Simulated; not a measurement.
Born–Oppenheimer molecular dynamics of CH₂BOSi (6 atoms, charge 0, multiplicity 2). It starts from a relaxed structure.

Method: UKS B3LYP-D4/def2-SVP.

* ensemble: NVE (velocity Verlet)
* time step: 1 fs
* steps asked: 175
* starting velocities drawn for: 200 K
* seed: 781295

First frame:

```xyz
6
Properties=species:S:1:pos:R:3
B 0.810 -2.210 1.444
C 0.396 -1.377 0.457
O 0.016 -0.605 -0.493
Si -0.718 0.951 -0.436
H -0.321 1.570 -1.732
H -0.183 1.671 0.760
```

Q: What does the run give?

A: The run went to its last step.

```
steps done                                               : 175
time covered                                             : 175 fs
mean temperature over the second half                    : 103 K
spread of the potential energy over the second half      : 2.4 meV per atom
mean potential energy of the second half above the start : 8.5 meV per atom
```

The conserved energy stayed within 0.21 meV per atom of its start (net change 0.12 meV per atom), so the integration is sound. Over the second half the temperature averaged 0.51 of the 200 K drawn at the start: a run that starts near a minimum puts about half its kinetic energy into the potential. A run of 0.17 ps of so small a system gives no equilibrium averages.

Q: What happens to the structure?

A: The same pairs are bonded in the first frame and the last. Pairs count as bonded within 1.25 times the sum of covalent radii (0.12 Å more for H–H). This is one draw of velocities; another would differ in detail.

Q: How do temperature and energy run in time?

A: 
| time (fs) | T (K) | potential energy less start (eV) | conserved less start (meV/atom) |
| --- | --- | --- | --- |
| 0.0 | 200 | 0.000 | 0.00 |
| 14.0 | 113 | 0.045 | 0.08 |
| 28.0 | 141 | 0.031 | 0.08 |
| 42.0 | 104 | 0.051 | 0.13 |
| 56.0 | 108 | 0.048 | 0.15 |
| 70.0 | 90 | 0.058 | 0.15 |
| 84.0 | 64 | 0.071 | 0.16 |
| 98.0 | 99 | 0.053 | 0.10 |
| 112.0 | 92 | 0.056 | 0.10 |
| 126.0 | 77 | 0.064 | 0.11 |
| 140.0 | 81 | 0.062 | 0.12 |
| 154.0 | 53 | 0.077 | 0.16 |
| 168.0 | 88 | 0.059 | 0.15 |

The run took 25 min on 2 threads of Arm Neoverse N1, on a shared host, peak memory 0.19 GiB.
